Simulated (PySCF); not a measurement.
Isomers C$_{6}$H$_{8}$F$_{4}$:

A. SMILES FC([C@H]1C[C@@](C)(F)C1)(F)F
B. `C/C(=C\CF)CC(F)(F)F`
C. `FC/C=C\CCC(F)(F)F`

Spectrum 1. 1H NMR (500 MHz, computed): δ 5.96 (m, 1H), 5.05 (m, 2H), 2.51 (m, 2H), 1.85 (s, 3H). 13C{1H} NMR (computed): δ 139.4 (CH), 136.2 (C), 130.9 (C), 80.1 (CH2), 47.9 (CH2), 18.7 (CH3).

Spectrum 2. 1H NMR (500 MHz, computed): δ 6.17 (m, 1H), 5.62 (m, 1H), 5.12 (m, 2H), 2.24 (m, 2H), 1.87 (m, 2H). 13C{1H} NMR (computed): δ 141.4 (CH), 134.4 (CH), 131.6 (C), 80.0 (CH2), 34.9 (CH2), 24.3 (CH2).

Spectrum 3. 1H NMR (500 MHz, computed): δ 2.37 (m, 2H), 1.97 (m, 2H), 1.84 (m, 1H), 1.38 (m, 3H). 13C{1H} NMR (computed): δ 131.9 (C), 86.5 (C), 36.7 (CH2), 29.1 (CH), 25.3 (CH3).

[PySCF 2.14: shieldings: GIAO PBE0/pcSseg-1; geometry from PBE0-D3(BJ)/def2-SVP; one computed conformer; non-relativistic Hamiltonian; no solvent model; one averaged value for each set of equivalent atoms]

δ = σ(ref) − σ, references computed at the same level: TMS for 1H (31.27 ppm) and 13C (184.41 ppm). Splittings of carbon signals by F and P are missing where no couplings were computed. Where no couplings were computed, multiplicities follow the n + 1 count of equivalent neighbours, and m marks all less simple cases (inequivalent or close neighbours, rings, F or P nearby). Shifts are as computed. Against solution values, carbons near 30 ppm lie about +2 ppm off and those near 130 ppm about +5 ppm. Of 1211 compounds with measured shifts, 218 miss one by over three times the rms of a fit or turn the order of signals round; such compounds aren't used in these exercises.

Q: Match each spectrum to its structure.

A: 1–B, 2–C, 3–A.

- Spectrum 1 (B): 6 13C signals; δC 139.4 is an alkene CH; δC 136.2 is a fully substituted alkene carbon.
- Spectrum 2 (C): 6 13C signals; δC 141.4 is an alkene CH; δC 134.4 is an alkene CH.
- Spectrum 3 (A): 5 13C signals; δC 131.9 is a CF3 carbon; δC 86.5 is a fully substituted sp3 carbon bonded to F.

Time and hardware: 3 timed runs behind this (PBE0/pcSseg-1 NMR shielding; inputs of 18 atoms) took 27 to 65 s of wall time each, on one thread of Arm Neoverse N1 or Intel Xeon 6975P-C. The hosts were shared with other jobs.
